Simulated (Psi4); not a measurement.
Input for Psi4:
```
memory 2 GB

molecule mol {
0 1
  O     0.875373    1.898766   -0.357255
  C     0.379596    0.823378   -0.154920
  C     1.128227   -0.480617    0.028837
  C     0.060338   -1.567912   -0.047546
  C    -1.191630   -0.885966    0.509247
  C    -1.103036    0.535259   -0.039118
  H     1.925788   -0.585050   -0.705359
  H     1.591314   -0.452852    1.018349
  H     0.330283   -2.460898    0.513763
  H    -0.104973   -1.854084   -1.087624
  H    -1.149480   -0.866940    1.599588
  H    -2.107439   -1.393920    0.211527
  H    -1.525427    0.595767   -1.045239
  H    -1.604022    1.282992    0.574040
}

set basis sto-3g
set reference rks

energy('wb97m-v')
print_variables()
```

Q: What is the computed number of basis functions (WB97M-V/STO-3G (Psi4))?

A: 38

Q: Estimate the total energy that WB97M-V/STO-3G returns for this input.

A: -267.1580 Eh

Q: Predict the dipole moment from WB97M-V/STO-3G.

A: 1.67 D

Q: What nuclear repulsion energy does WB97M-V/STO-3G give?

A: 236.8526 Eh
